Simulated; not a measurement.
Reactions of `B[O][Al]([OH])[F]`.

Computed with an electronic-structure code on PBE0-D4/def2-TZVP structures; ΔE is electronic, products minus reactants. CBS: MP2 limit from def2 TZ/QZ plus the TZ coupled-cluster correction, frozen cores. This one scheme is used for every species. Functionals use def2-TZVPP. Elements past krypton have def2 core potentials. For Br, I, Se outer-core shells are correlated without core-valence functions, which leaves a few kJ/mol of doubt a bond. Scalar relativity is left out up to krypton. One conformer a species, not always the lowest. Close contacts that the SMILES don't draw, and that count in the energies: Cl···Al 2.59 Å in `[OH][Al]([F])[CH2]Cl`; Se···Al 2.74 Å in `[OH][Al]([F])[CH2][SeH]`.

```json
{"reaction": "`B[O][Al]([OH])[F]` + `BN` → `BBN` + `[OH][Al]([OH])[F]`", "CCSD(T)/CBS(def2) (kcal/mol)": "?"}
{"reaction": "`B[O][Al]([OH])[F]` + `B[SiH2]O` → `BO[SiH2]B` + `[OH][Al]([OH])[F]`", "CCSD(T)/CBS(def2) (kcal/mol)": "-0.9"}
{"reaction": "`B[O][Al]([OH])[F]` + `BO` → `BOB` + `[OH][Al]([OH])[F]`", "CCSD(T)/CBS(def2) (kcal/mol)": "7.0"}
{"reaction": "`B[O][Al]([OH])[F]` + HBr → `[OH][Al]([F])[Br]` + `BO`", "CCSD(T)/CBS(def2) (kcal/mol)": "-7.1"}
{"reaction": "`B[O][Al]([OH])[F]` + `O[CH2][ZnH]` → `[OH][Al]([F])[ZnH]` + `BOCO`", "CCSD(T)/CBS(def2) (kcal/mol)": "22.4"}
{"reaction": "`B[O][Al]([OH])[F]` + HI → `BI` + `[OH][Al]([OH])[F]`", "CCSD(T)/CBS(def2) (kcal/mol)": "?"}
{"reaction": "`B[O][Al]([OH])[F]` + H–F → `[OH][Al]([F])[F]` + `BO`", "CCSD(T)/CBS(def2) (kcal/mol)": "-11.5"}
{"reaction": "`B[O][Al]([OH])[F]` + `OCCCCl` → `[OH][Al]([F])[CH2]Cl` + `BOCCO`", "CCSD(T)/CBS(def2) (kcal/mol)": "?"}
{"reaction": "`B[O][Al]([OH])[F]` + `[SiH3]CC[SeH]` → `[OH][Al]([F])[CH2][SeH]` + `BOC[SiH3]`", "CCSD(T)/CBS(def2) (kcal/mol)": "42.3"}
{"reaction": "`B[O][Al]([OH])[F]` + `BC(C)C` → `BCC(B)C` + `[OH][Al]([OH])[F]`", "CCSD(T)/CBS(def2) (kcal/mol)": "27.8"}
```

Task: Fill in the missing values. (An estimate is asked.)

Result: the program gave: `B[O][Al]([OH])[F]` + `BN` → `BBN` + `[OH][Al]([OH])[F]`: +39.0 kcal/mol; `B[O][Al]([OH])[F]` + HI → `BI` + `[OH][Al]([OH])[F]`: +14.8 kcal/mol; `B[O][Al]([OH])[F]` + `OCCCCl` → `[OH][Al]([F])[CH2]Cl` + `BOCCO`: +43.1 kcal/mol.

Largest T1 diagnostic: 0.015, for `[OH][Al]([F])[ZnH]`.

Wall-clock times of runs on species here (2 to 15 atoms): PBE0-D4/def2-TZVPP single point (25 runs), 0.15 to 6 s each on 2 to 4 threads; PBE0-D4/def2-TZVP relaxation (25 runs), 0.76 to 62 s each on 2 to 4 threads; CCSD(T)/def2-TZVPP single point (23 runs), 0.25 s to 7.7 min each on 2 to 4 threads, plus one NVIDIA H100 GPU for 2 of the runs; PBE0-D4/def2-TZVP vibrational analysis (21 runs), 1.2 s to 5.3 min each on 2 to 4 threads. They ran on various AMD EPYC, Arm Neoverse and Intel Xeon processors (where recorded). Some hosts and some GPUs were shared, and the program was a development build.
